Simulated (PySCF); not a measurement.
C6H13NP (charge -1).
Geometry (GFN2-xTB, Å), atoms numbered from 1 in this order:
```xyz
21
C6H13NP angstrom
C      2.9100   -0.0935   -0.3616
C      2.5300   -0.7873    0.7231
P      0.9335   -1.0565    1.4201
N     -0.0319   -0.1154    0.2800
C     -0.7430    1.0172    0.8119
C     -0.6792    2.2257   -0.1295
C     -0.7131   -0.8704   -0.7379
C     -1.9345   -1.6705   -0.2651
H      3.9484   -0.0317   -0.6666
H      2.1917    0.4328   -0.9678
H      3.2887   -1.3079    1.3089
H     -1.8029    0.7976    1.0342
H     -0.2553    1.2796    1.7548
H      0.3592    2.4408   -0.3668
H     -1.2113    2.0236   -1.0575
H     -1.1288    3.0985    0.3445
H      0.0234   -1.5719   -1.1408
H     -1.0166   -0.1916   -1.5507
H     -2.7270   -1.0074    0.0796
H     -1.6258   -2.3066    0.5615
H     -2.3243   -2.2881   -1.0748
```

Computed at PBE0/pcSseg-1 (PySCF, non-relativistic), with Q(14N) = 0.02044 b: N4, 14N (I = 1): χzz = -5.898 MHz, η = 0.266.

Problem. Find the zero-field quadrupole resonance frequencies of 14N at N4.

Solution. From ν± = (3/4)|χ|(1 ± η/3) and ν0 = |χ|η/2: ν+ 4.816 MHz, ν− 4.031 MHz, ν0 0.785 MHz (nitrogen bonded to 2 C and P).

In a crystal, neighbours and librations shift these lines. Geometry: GFN2-xTB, one conformer, isolated ion. The pcSseg-1 basis has no diffuse functions, a weakness for an anion. The HOMO energy is positive at this level (+0.75 eV), so the outermost electrons may be held by the finite basis alone. GFN2-xTB bond lengths can be off by several hundredths of an ångström, more for odd bonds, and the gradients follow them. With a basis this small, the couplings can be 20 % off.

Run time: the PBE0/pcSseg-1 NMR shielding run behind this (21 atoms in its input) needed 33 s (wall time) on one thread of Arm Neoverse V2, with a peak memory of 1 GiB. The host was shared, so the time is rough.
